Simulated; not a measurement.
All-electron atom: Pa XC in [He] (the NIST ground configuration).

Method: Dirac Kohn-Sham, exchange-only PBE, spin-unpolarised, spherical densities, finite nucleus; Fermi nuclear charge, rms radius 5.6995 fm; computed with a radial shooting solver on a logarithmic mesh with Libxc functionals.

Energy parts (eV):
total: -255636.98
kinetic: 339365.76
electron-nucleus: -596885.50
Hartree: 3781.48
exchange: -1898.71

Orbitals (lengths in bohr, moments of r in powers of bohr; r(max) is where P^2 peaks; r(90%) holds 90 % of the orbital's charge):
| orbital | occ. | eigenvalue (eV) | r(max) | r(90%) | <r^4> |
|---|---|---|---|---|---|
| 1s1/2 | 2 | -126181.8 | 0.008267 | 0.0255 | 2.025e-07 |
| 2s1/2 | 0 | -32206.36 | 0.04795 | 0.0866 | 0.00002321 |
| 2p1/2 | 0 | -32025.89 | 0.03388 | 0.0742 | 0.00001259 |
| 2p3/2 | 0 | -27918.07 | 0.04213 | 0.0860 | 0.00002260 |

The highest occupied level is 1s1/2 at -126182 eV. The electron density at the nucleus is 4.622e+06 e/bohr^3. Summed over all electrons, <r^2> = 0.0005345 bohr^2, which gives a Langevin (diamagnetic) susceptibility term of -0.000423 x 10^-6 cm^3/mol.

Run time: the calculation behind this took 0.03 s (wall time) on one thread of Arm Neoverse N1. The host was shared, so the time is rough.
